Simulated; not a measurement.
`C=C(I)[CH2][AlH2]` + `C[SiH](N)Cl` → `C[SiH](Cl)[NH][AlH2]` + `C=C(C)I`  (ligand exchange at the Al–C bond)

Computed with an electronic-structure code on PBE0-D4/def2-TZVP structures; ΔE is electronic, products minus reactants. CBS: MP2 limit from def2 TZ/QZ plus the TZ coupled-cluster correction, frozen cores. DFT in def2-TZVPP. B3LYP here is the variant with VWN-RPA as its local correlation; programs differ in this. Elements past krypton have def2 core potentials. For I outer-core shells are correlated without core-valence functions, which leaves a few kJ/mol of doubt a bond. Each species was taken in one conformer, which may not be the lowest. Close contacts that the SMILES don't draw, and that count in the energies: Al···I 2.94 Å in `C=C(I)[CH2][AlH2]`.

`C=C(I)[CH2][AlH2]`:

```xyz
11

C    -1.822    0.555    0.638
C    -0.523    0.524    0.394
I     0.325    2.092   -0.806
C     0.511   -0.491    0.640
Al    1.398   -0.618   -1.155
H    -2.479    1.339    0.289
H    -2.257   -0.254    1.218
H     1.274   -0.109    1.327
H     0.069   -1.398    1.063
H     2.979   -0.491   -1.242
H     0.524   -1.149   -2.368
```

`C[SiH](N)Cl`:

Z-matrix (Å, degrees):
```
C
Si 1 1.853
H 1 1.092 2 110.6
H 1 1.092 2 110.4 3 120.5
H 1 1.093 2 110.6 3 -119.3
N 2 1.706 1 110.0 3 179.0
Cl 2 2.081 1 106.9 3 55.1
H 2 1.480 1 113.9 3 -60.4
H 6 1.008 2 119.7 1 169.1
H 6 1.008 2 120.0 1 -47.8
```

`C[SiH](Cl)[NH][AlH2]`:

Z-matrix (Å, degrees):
```
C
Si 1 1.856
H 1 1.093 2 110.7
H 1 1.092 2 110.7 3 119.6
H 1 1.093 2 110.4 3 -120.1
Cl 2 2.076 1 106.5 3 -62.7
N 2 1.713 1 113.0 3 59.5
H 2 1.481 1 112.7 3 -178.9
Al 7 1.787 2 128.7 1 138.0
H 7 1.013 2 114.8 1 -47.1
H 9 1.582 7 117.3 2 177.4
H 9 1.579 7 117.9 2 -3.6
```

`C=C(C)I`:

Cartesian coordinates in Å:
```
C 1.339 0.177 -0.397
C 0.084 0.426 -0.064
C -0.937 -0.584 0.322
I -0.609 2.411 -0.054
H 2.041 0.953 -0.670
H 1.694 -0.850 -0.401
H -1.317 -0.393 1.328
H -1.794 -0.554 -0.357
H -0.501 -1.586 0.293
```

```csv
level,ΔE (kcal/mol),difference from CCSD(T)/CBS
PBE-D4,-18.6,3.8
r2SCAN-D4,-20.8,1.6
PBE0-D4,-19.9,2.5
B3LYP-D4,-23.2,-0.8
ωB97X-V,-22.9,-0.5
ωB97M-V,-22.1,0.3
B2PLYP,-24.1,-1.7
PBE,-19.2,3.2
r2SCAN,-20.9,1.5
PBE0,-20.4,2.0
B3LYP,-24.2,-1.8
HF/def2-TZVPP,-29.3,-6.9
MP2/def2-TZVPP,-22.8,-0.4
SCS-MP2/def2-TZVPP,-24.4,-2.0
CCSD/def2-TZVPP,-24.6,-2.2
CCSD(T)/def2-TZVPP,-23.5,-1.1
HF/def2-QZVPP,-29.4,-7.0
MP2/def2-QZVPP,-22.2,0.2
SCS-MP2/def2-QZVPP,-23.9,-1.5
HF/CBS(def2),-29.5,-7.1
MP2/CBS(def2),-21.7,0.7
CCSD/CBS(def2),-23.6,-1.2
CCSD(T)/CBS,-22.4,0
```

Largest T1 diagnostic among the species: 0.010.

In def2-TZVPP, CCSD(T) changes the Hartree–Fock value by +5.8 kcal/mol (the triples alone add +1.1 kcal/mol) and MP2 changes it by +6.5 kcal/mol. The D4 term adds +1.0 kcal/mol with B3LYP and +0.5 kcal/mol with PBE0; it sums over pairs of atoms, weighted by their polarisabilities, and B3LYP, whose exchange is more repulsive, gets the larger term. From PBE to PBE0 (25 % exact exchange), in def2-TZVPP and without D4, ΔE moves by −1.2 kcal/mol.

CCSD(T)/CBS has its own doubt, a few kJ/mol and more with outer-core shells, so smaller differences from it don't rank the levels.

Wall-clock times of runs on species here (9 to 12 atoms): PBE-D4/def2-TZVPP single point (4 runs), 2.1 to 3.9 s each on 2 to 4 threads; r2SCAN-D4/def2-TZVPP single point (4 runs), 4.1 to 8 s each on 2 to 4 threads; wB97X-V/def2-TZVPP single point (4 runs), 6.5 to 13 s each on 2 to 4 threads; wB97M-V/def2-TZVPP single point (4 runs), 9 to 19 s each on 2 to 4 threads; PBE0-D4/def2-TZVP relaxation (4 runs), 18 to 54 s each on 2 to 4 threads, plus one NVIDIA H100 GPU for one of the runs; CCSD(T)/def2-TZVPP single point (4 runs), 6 s to 5.1 min each on 2 to 4 threads, plus one NVIDIA H100 GPU for one of the runs. They ran on AMD EPYC 7R13 or Arm Neoverse V1. The hosts and some GPUs were shared, so the times are rough. The program was a development build.
